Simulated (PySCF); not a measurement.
The group X on SiH2Cl-X is varied. Isolated molecules, 0 K electronic values unless said otherwise. One relaxed conformer stands for each flexible species; it need not be the lowest. Strings in code marks are SMILES.

Calculation: PBE0-D4/def2-TZVP (PySCF 2.14.0). All candidates: neutral, multiplicity 1. Excitations are Tamm–Dancoff values on a coarser integration grid. The basis has no diffuse functions, so Rydberg states are missing or too high.

```yaml
HOMO: -7.20 eV
S1 excitation (TDA): 3.60 eV
HOMO–LUMO gap: 5.69 eV
```

### Question
Which member has these values?
A) `[SiH3]Cl`
B) `CC(=O)[SiH2]Cl` (O–C–Si–Cl torsion 180°)
C) `[C-]#[N+][SiH2]Cl`
D) `Cl[SiH2]C1CC1` (Cl–Si–C–C torsion 83°)

### Answer
B, `CC(=O)[SiH2]Cl` (O–C–Si–Cl torsion 180°). The others give `Cl[SiH2]C1CC1` (Cl–Si–C–C torsion 83°): -8.38 eV, 7.46 eV, 8.82 eV; `[C-]#[N+][SiH2]Cl`: -9.21 eV, 7.04 eV, 8.24 eV; `[SiH3]Cl`: -9.03 eV, 7.40 eV, 8.95 eV
